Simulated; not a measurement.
Valence configurations of Pu III (all share [Rn]). Method: scalar-relativistic Kohn-Sham, LDA (Slater exchange, Perdew-Wang correlation), spin-unpolarised, spherical densities, point nucleus; computed with a radial shooting solver on a logarithmic mesh with Libxc functionals. Energies are relative to 5f6; eigenvalues in eV.

| valence | E (eV) | e(5f) | e(6d) | e(7p) | e(7s) |
|---|---|---|---|---|---|
| 5f6 | 0.000 | -15.450 | - | - | - |
| 5f5.5 7s0.5 | 0.731 | -17.863 | - | - | -15.696 |
| 5f5.5 6d0.5 | 1.319 | -17.109 | -14.009 | - | - |
| 5f5 7s1 | 2.261 | -20.422 | - | - | -16.540 |
| 5f5 6d1 | 3.164 | -18.850 | -14.656 | - | - |
| 5f5.5 7p0.5 | 3.324 | -18.558 | - | -10.976 | - |
| 5f5 7p1 | 7.708 | -21.793 | - | -11.895 | - |
| 5f4 7s2 | 8.126 | -25.936 | - | - | -18.102 |
| 5f4 7s1 7p1 | 14.121 | -27.292 | - | -12.855 | -18.904 |
| 5f4 7p2 | 20.232 | -28.608 | - | -13.464 | - |

NIST lists [Rn] 5f6 as the ground configuration; this level of theory agrees among the configurations tried. The energies are those of spherical spin-averaged densities, not of single terms.

Run times: 10 timed runs behind this needed 0.19 to 0.2 s of wall time each (median 0.2 s), on one thread (processor not recorded).
